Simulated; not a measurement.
Complexes of Cu with 10 d electrons: PBE0-D4/def2-TZVP single points on relaxed structures, gas phase. Binding counts from free atoms in the multiplicity of their measured ground term, without zero-point energy. Names give formal oxidation states. The structures are stationary points that may keep the symmetry of their start. Remarks come from the PBE and PBE0 runs and from stability tests at other levels; not every state was tested. HOMO above LUMO (over both spins in singlets and doublets, within one spin in higher multiplets; at PBE or PBE0), or a gap under 0.15 eV within one spin, warns that the state may not be the lowest or that an electron is smeared out.

| species | atoms | state | geometry | HOMO (eV) | LUMO (eV) | gap (eV) | vertical IE (eV) | vertical triplet (eV) | binding per atom (eV) | point group (within 0.1 Å) | remarks |
| --- | --- | --- | --- | --- | --- | --- | --- | --- | --- | --- | --- |
| Cu(acnac)(C2H4) (C7H12CuNO) | 22 | singlet | r2SCAN-D4/def2-SVP | -5.77 | -0.46 | 5.31 | 7.43 | 3.09 | 4.33 | – | restricted SCF unstable in HF, gap within one spin near zero at PBE or PBE0 (+1 doublet) |
| Cu(C2H4)Cl (C2H4ClCu) | 8 | singlet | PBE-D4/def2-SVP | -7.29 | -2.13 | 5.17 | 9.52 | 3.57 | 3.71 | C2v | gap within one spin near zero at PBE or PBE0 (triplet) |
| Cu(PH3)Cl (CuPH3Cl) | 6 | singlet | PBE-D4/def2-TZVP | -7.10 | -0.96 | 6.14 | 9.34 | 4.84 | 2.61 | C3v | gap within one spin near zero at PBE or PBE0 (+1 doublet) |
| Cu(py)(OtBu) (C9H14CuNO) | 26 | singlet | PBE-D4/def2-SVP | -5.40 | -2.19 | 3.20 | 6.98 | 2.80 | 4.43 | – | restricted SCF unstable in HF |
| Cu(CO)(SH) (CHCuOS) | 5 | singlet | r2SCAN-D4/def2-SVP | -6.46 | -2.52 | 3.94 | 8.61 | 3.42 | 3.84 | Cs | – |
| Cu(PH3)(NCS) (CH3CuNPS) | 8 | singlet | PBE-D4/def2-SVP | -5.95 | -1.35 | 4.60 | 7.94 | 4.04 | 3.45 | C3v | – |
| Cu(CNMe)F (C2H3CuFN) | 8 | singlet | PBE-D4/def2-SVP | -7.21 | -1.19 | 6.03 | 9.23 | 3.98 | 4.01 | C3v | – |
| Cu(PH3)Br (CuPH3Br) | 6 | singlet | PBE0-D4/def2-TZVP | -6.78 | -0.95 | 5.83 | 8.98 | 4.89 | 2.55 | C3v | gap within one spin near zero at PBE or PBE0 (+1 doublet), gap within one spin near zero at PBE or PBE0 (triplet) |
| Cu(NH3)Cl (CuNClH3) | 6 | singlet | B3LYP-D4/def2-TZVP | -6.54 | -0.83 | 5.71 | 8.87 | 4.23 | 3.02 | C3v | gap within one spin near zero at PBE or PBE0 (+1 doublet), gap within one spin near zero at PBE or PBE0 (triplet) |

The gap (eV) runs from 3.20 (Cu(py)(OtBu)) to 6.14 (Cu(PH3)Cl). The vertical IE (eV) runs from 6.98 (Cu(py)(OtBu)) to 9.52 (Cu(C2H4)Cl). The vertical triplet (eV) runs from 2.80 (Cu(py)(OtBu)) to 4.89 (Cu(PH3)Br).

Wall-clock times, where recorded: PBE-D4/def2-TZVP relaxation (6 atoms), 2.9 s on 4 threads; B3LYP-D4/def2-TZVP relaxation (6 atoms), 5.5 s on 4 threads; PBE-D4/def2-SVP relaxation (4 runs, 8 to 26 atoms), 4.9 to 59 s each on 2 to 4 threads, plus one NVIDIA H100 GPU for one of the runs; PBE0-D4/def2-TZVP relaxation (6 atoms), 11 s on 4 threads; PBE0-D4/def2-TZVP single point (29 runs, 5 to 26 atoms), 1.2 s to 1.9 min each on 2 to 4 threads, plus one NVIDIA H100 GPU for 4 of the runs; r2SCAN-D4/def2-SVP relaxation (2 runs, 5 to 22 atoms), 11 to 44 s each on 4 threads. They ran on 2 to 4 threads of various AMD EPYC and Arm Neoverse processors, plus one NVIDIA H100 GPU for 5 of the runs. This isn't a like-for-like benchmark. The hosts and some GPUs were shared, and the program was a development build.
